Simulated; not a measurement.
An input meant for CdO2 (charge 0, singlet; scaled by 1.05).

```yaml
crystal:
  periodic: [false, false, false]
  atoms:
    - {symbol: Cd, position_ang: [1.562738, 0.794057, 0.288957]}
    - {symbol: O, position_ang: [-1.328190, -0.344807, -0.586911]}
    - {symbol: O, position_ang: [-0.405843, -0.575272, 0.230969]}
basis:
  gaussian: {orbitals: def2-SVP}
hamiltonian: {xc: {name: B97}}
relax: {f_tol: 0.0001, max_steps: 1}
output: {forces: true}
```

```sh
$ dft run in.yaml --threads 4 --pin off --events-out ev --progress --plain --max-ram 3916MiB
```

Shortened log:

```
Functional definition: B97
  name "B97"
  cite "Becke, J. Chem. Phys. 107, 8554 (1997) doi:10.1063/1.475007"
  parameter cx = 0.1943
  parameter cx0 = 0.8094
  parameter cx1 = 0.5073
  parameter cx2 = 0.7481
  parameter css0 = 0.1737
  parameter css1 = 2.3487
  parameter css2 = -2.4868
  parameter cos0 = 0.9454
  parameter cos1 = 0.7471
  parameter cos2 = -4.5961
  exchange = spin_sum(e_x_unif_s*poly(b97_u_x, cx0, cx1, cx2)) + cx*exact_x
  correlation = spin_sum(e_c_pw_same_spin*poly(b97_u_same, css0, css1, css2))
      + integral(e_c_pw_opposite_spin*poly(b97_u_opposite, cos0, cos1, cos2))
625 factors; integrals over basis functions are off by at most 3.3e-4 eV
mean field evaluation 1: about -8631.0130 eV, gradient 6.8e1 eV
mean field evaluation 2: about -8149.5797 eV, gradient 2.8e2 eV
mean field evaluation 4: about -8647.5874 eV, gradient 2.7e1 eV
mean field evaluation 8: about -8649.4118 eV, gradient 7.9e-1 eV
mean field evaluation 16: about -8649.4325 eV, gradient 3.7e-4 eV
mean field -8649.43245661 eV, -317.8607799844 hartree, gradient 5.0e-6 eV, S^2 0.000000; 1 other end points of the search recorded, 0 dependent functions left out
the calculation of the forces begins
reference -8649.43247602 eV, -317.8607806978 hartree; 18, 18 occupied and 41, 41 virtual orbitals, 625 factors
relax step   1: F+E_penalty+E_count = -8649.43245661 eV  Δ(F+E_penalty+E_count) = +0.000e0 eV  max|allowed force component| = 7.315e-1 eV/Å  Δτ_max = 0.0000 Å  (66 SCF iters, accepted)
Error: geometry relaxation did not converge after 1 steps: max|allowed force component| = 7.31e-1 eV/Å (threshold 1.0e-4). Raise `relax.max_steps` over both its present limit and 1, loosen `relax.f_tol`, or start from a geometry closer to equilibrium. Where this run's directory can be resumed (`checkpoint.write`), a resume goes on for up to `relax.max_steps` more
```

In this input the relaxation is allowed too few steps for its threshold. The SCF steps converged, but the relaxation ran out of steps.

Run time: the calculation behind this (3 atoms in its input) lasted 2 s of wall time on 4 threads of Arm Neoverse V1. The host was shared, and the program was a development build.
